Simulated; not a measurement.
The multiplicity was assumed; other spin states weren't computed. def2 core potentials replace the inner electrons of Mo. The geometry has C3h symmetry (within 0.05 Å) and had no frequency check at the DFT level, so a distortion to lower symmetry isn't ruled out.

Species: C6H6MoS6 with the pieces (SMILES) [S-]C=C[S-] (charge 0, multiplicity 1).

These are the program with PBE-D3(BJ)/def2-SVP values and carry that method's errors. No frequencies were computed at this level.

Input:
```yaml
crystal:
  periodic: [false, false, false]
  atoms:
    - { symbol: Mo, position_ang: [-0.000166, -0.000476, -0.00049] }
    - { symbol: S, position_ang: [1.77845, -0.335097, 1.568635] }
    - { symbol: C, position_ang: [3.194385, 0.010742, 0.668527] }
    - { symbol: C, position_ang: [3.192806, 0.011822, -0.676953] }
    - { symbol: S, position_ang: [1.774894, -0.332977, -1.574365] }
    - { symbol: H, position_ang: [4.092539, 0.146033, 1.251519] }
    - { symbol: H, position_ang: [4.089608, 0.148211, -1.261779] }
    - { symbol: S, position_ang: [-0.59519, 1.706619, 1.570942] }
    - { symbol: C, position_ang: [-1.603701, 2.761604, 0.67397] }
    - { symbol: C, position_ang: [-1.607321, 2.76034, -0.671498] }
    - { symbol: S, position_ang: [-0.603179, 1.704158, -1.571943] }
    - { symbol: H, position_ang: [-2.167557, 3.472171, 1.258798] }
    - { symbol: H, position_ang: [-2.174556, 3.46967, -1.254566] }
    - { symbol: S, position_ang: [-1.176662, -1.370783, 1.573037] }
    - { symbol: C, position_ang: [-1.587706, -2.771242, 0.676148] }
    - { symbol: C, position_ang: [-1.588329, -2.772796, -0.669324] }
    - { symbol: S, position_ang: [-1.178581, -1.374313, -1.569868] }
    - { symbol: H, position_ang: [-1.919385, -3.61536, 1.261223] }
    - { symbol: H, position_ang: [-1.92045, -3.618327, -1.252112] }
basis:
  gaussian: { orbitals: def2-svp }
hamiltonian:
  xc: pbe
  dispersion: d3bj
relax:
  max_steps: 150
```

Output:

```
Functional definition: PBE
2829 factors; their error is unknown
mean field evaluation 1: about -73105.7078 eV, gradient 1.0e2 eV
mean field evaluation 2: about -72977.3739 eV, gradient 2.2e2 eV
mean field evaluation 4: about -73108.2369 eV, gradient 1.1e2 eV
mean field evaluation 8: about -73132.2829 eV, gradient 1.7e1 eV
mean field evaluation 16: about -73133.0350 eV, gradient 3.0e-2 eV
mean field -73132.86642485 eV, -2687.5832698759 hartree, gradient 2.1e-5 eV, S^2 0.000000; 0 other end points of the search recorded, 0 dependent functions left out
reference -73132.86649656 eV, -2687.5832725114 hartree; 76, 76 occupied and 177, 177 virtual orbitals, 2829 factors
relax step   1: F+E_penalty+E_count = -73134.08879354 eV  Δ(F+E_penalty+E_count) = +0.000e0 eV  max|allowed force component| = 1.013e0 eV/Å  Δτ_max = 0.0000 Å  (42 SCF iters, accepted)
these checks for a lower state are left out or cut short: starts, cluster_reference, orbital_swaps, neighbouring_geometries, increment
2829 factors; their error is unknown
mean field evaluation 32: about -73133.1993 eV, gradient 7.4e-2 eV
mean field -73133.02309112 eV, -2687.5890272551 hartree, gradient 1.6e-5 eV, S^2 0.000000; 0 other end points of the search recorded, 0 dependent functions left out
reference -73133.02316331 eV, -2687.5890299080 hartree; 76, 76 occupied and 177, 177 virtual orbitals, 2829 factors
relax step   2: F+E_penalty+E_count = -73134.22970858 eV  Δ(F+E_penalty+E_count) = -1.409e-1 eV  max|allowed force component| = 5.258e-1 eV/Å  Δτ_max = 0.1666 Å  (41 SCF iters, accepted)
these checks for a lower state are left out or cut short: starts, cluster_reference, orbital_swaps, neighbouring_geometries, increment
2829 factors; their error is unknown
mean field -73133.06650340 eV, -2687.5906226269 hartree, gradient 2.8e-5 eV, S^2 0.000000; 0 other end points of the search recorded, 0 dependent functions left out
reference -73133.06657572 eV, -2687.5906252847 hartree; 76, 76 occupied and 177, 177 virtual orbitals, 2829 factors
relax step   3: F+E_penalty+E_count = -73134.27823465 eV  Δ(F+E_penalty+E_count) = -4.853e-2 eV  max|allowed force component| = 2.468e-1 eV/Å  Δτ_max = 0.0582 Å  (35 SCF iters, accepted)
these checks for a lower state are left out or cut short: starts, cluster_reference, orbital_swaps, neighbouring_geometries, increment
2829 factors; their error is unknown
mean field -73133.07582210 eV, -2687.5909650828 hartree, gradient 2.2e-5 eV, S^2 0.000000; 0 other end points of the search recorded, 0 dependent functions left out
reference -73133.07589436 eV, -2687.5909677383 hartree; 76, 76 occupied and 177, 177 virtual orbitals, 2829 factors
relax step   4: F+E_penalty+E_count = -73134.28837889 eV  Δ(F+E_penalty+E_count) = -1.014e-2 eV  max|allowed force component| = 1.572e-1 eV/Å  Δτ_max = 0.0277 Å  (35 SCF iters, accepted)
these checks for a lower state are left out or cut short: starts, cluster_reference, orbital_swaps, neighbouring_geometries, increment
2829 factors; their error is unknown
mean field -73133.07772624 eV, -2687.5910350588 hartree, gradient 2.6e-5 eV, S^2 0.000000; 0 other end points of the search recorded, 0 dependent functions left out
reference -73133.07779850 eV, -2687.5910377144 hartree; 76, 76 occupied and 177, 177 virtual orbitals, 2829 factors
relax step   5: F+E_penalty+E_count = -73134.29023443 eV  Δ(F+E_penalty+E_count) = -1.856e-3 eV  max|allowed force component| = 9.625e-2 eV/Å  Δτ_max = 0.0057 Å  (37 SCF iters, accepted)
these checks for a lower state are left out or cut short: starts, cluster_reference, orbital_swaps, neighbouring_geometries, increment
2829 factors; their error is unknown
mean field evaluation 64: about -73133.0788 eV, gradient 2.5e-5 eV
mean field -73133.07883112 eV, -2687.5910756625 hartree, gradient 2.5e-5 eV, S^2 0.000000; 0 other end points of the search recorded, 0 dependent functions left out
reference -73133.07890337 eV, -2687.5910783175 hartree; 76, 76 occupied and 177, 177 virtual orbitals, 2829 factors
relax step   6: F+E_penalty+E_count = -73134.29152560 eV  Δ(F+E_penalty+E_count) = -1.291e-3 eV  max|allowed force component| = 2.768e-2 eV/Å  Δτ_max = 0.0049 Å  (37 SCF iters, accepted)
these checks for a lower state are left out or cut short: starts, cluster_reference, orbital_swaps, neighbouring_geometries, increment
2829 factors; their error is unknown
mean field -73133.07895515 eV, -2687.5910802205 hartree, gradient 1.0e-5 eV, S^2 0.000000; 0 other end points of the search recorded, 0 dependent functions left out
reference -73133.07902738 eV, -2687.5910828747 hartree; 76, 76 occupied and 177, 177 virtual orbitals, 2829 factors
relax step   7: F+E_penalty+E_count = -73134.29178014 eV  Δ(F+E_penalty+E_count) = -2.545e-4 eV  max|allowed force component| = 7.864e-3 eV/Å  Δτ_max = 0.0024 Å  (29 SCF iters, accepted)
2829 factors; their error is unknown
mean field evaluation 96: about -73133.0790 eV, gradient 1.6e-3 eV
mean field -73133.07895515 eV, -2687.5910802205 hartree, gradient 1.1e-5 eV, S^2 0.000000; 2 other end points of the search recorded, 0 dependent functions left out
reference -73133.07902738 eV, -2687.5910828747 hartree; 76, 76 occupied and 177, 177 virtual orbitals, 2829 factors
Total energy: -73134.29185237 eV, -2687.6356533711 hartree
Atom 0 at     0.000001     0.000058    -0.000024 Å, force    -0.000040     0.000174    -0.000252 eV/Å
Atom 1 at     1.781930    -0.243614     1.577869 Å, force     0.005210    -0.001180     0.000044 eV/Å
Atom 2 at     3.229160     0.014333     0.683816 Å, force     0.005675     0.001154    -0.000352 eV/Å
Atom 3 at     3.227273     0.013919    -0.692743 Å, force     0.005720     0.001105     0.000337 eV/Å
Atom 4 at     1.777612    -0.244629    -1.582669 Å, force     0.005110    -0.001277     0.000033 eV/Å
Atom 5 at     4.164518     0.106188     1.261186 Å, force    -0.007433    -0.000809    -0.007844 eV/Å
Atom 6 at     4.161047     0.105450    -1.272725 Å, force    -0.007451    -0.000849     0.007864 eV/Å
Atom 7 at    -0.676139     1.664166     1.580505 Å, force    -0.001672     0.005015     0.000054 eV/Å
Atom 8 at    -1.625453     2.788919     0.689406 Å, force    -0.003858     0.004354    -0.000362 eV/Å
Atom 9 at    -1.627479     2.788308    -0.687155 Å, force    -0.003862     0.004434     0.000380 eV/Å
Atom 10 at    -0.680745     1.662808    -1.580048 Å, force    -0.001522     0.004960     0.000021 eV/Å
Atom 11 at    -2.171402     3.552620     1.268536 Å, force     0.004467    -0.006037    -0.007851 eV/Å
Atom 12 at    -2.175152     3.551488    -1.265347 Å, force     0.004539    -0.006038     0.007839 eV/Å
Atom 13 at    -1.099283    -1.418470     1.582327 Å, force    -0.003526    -0.003970     0.000063 eV/Å
Atom 14 at    -1.600860    -2.802460     0.691626 Å, force    -0.001822    -0.005395    -0.000426 eV/Å
Atom 15 at    -1.602646    -2.803098    -0.684936 Å, force    -0.001884    -0.005421     0.000440 eV/Å
Atom 16 at    -1.103447    -1.419916    -1.578219 Å, force    -0.003563    -0.003825     0.000030 eV/Å
Atom 17 at    -1.987886    -3.657442     1.271194 Å, force     0.002955     0.006772    -0.007787 eV/Å
Atom 18 at    -1.991153    -3.658630    -1.262700 Å, force     0.002955     0.006833     0.007769 eV/Å
Dipole moment:    -0.000025    -0.000035     0.000031 e Å
```

Cost: about 4 core-minutes (a rough figure).
